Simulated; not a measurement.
The gradient vanishes at this geometry of Ge2H6Si2.

```xyz
10

Ge     2.4320    -0.0002    -0.0222
Ge    -2.0798    -0.9188     0.0584
Si    -1.7103     1.4122    -0.0449
Si     0.0422     0.1877    -0.0084
H      3.0299     0.7325     1.2025
H      3.0069     0.6246    -1.3159
H      2.8155    -1.4972     0.0384
H     -2.5933    -1.6071     1.3569
H     -2.6164    -1.7152    -1.1668
H     -2.3269     2.7813    -0.0979
```
Charge 0, spin multiplicity 1.

Question: A frequency calculation with PBE/def2-TZVP, restricted follows. What does it show?

Answer: First-order saddle, 40i cm⁻¹. Harmonic wavenumbers (cm⁻¹): 40i, 53, 68, 187, 193, 333, 363, 415, 416, 456, 485, 499 (the lowest ones). The lowest imaginary mode moves mainly H5, H6, H7. Stepping along it and relaxing lowers the energy by 0.21 kcal/mol: the bonds are kept (that point against this one: another conformation, Ge–Si–Ge–H torsions 60/72/180° against 0/72/120°), and the point group is then Cs (minimum). Another start of this set ends 28.0 kcal/mol lower than the final point (bonds 1 Ge–Ge, 2 Ge–H, 4 Ge–Si, 4 H–Si; Cs).
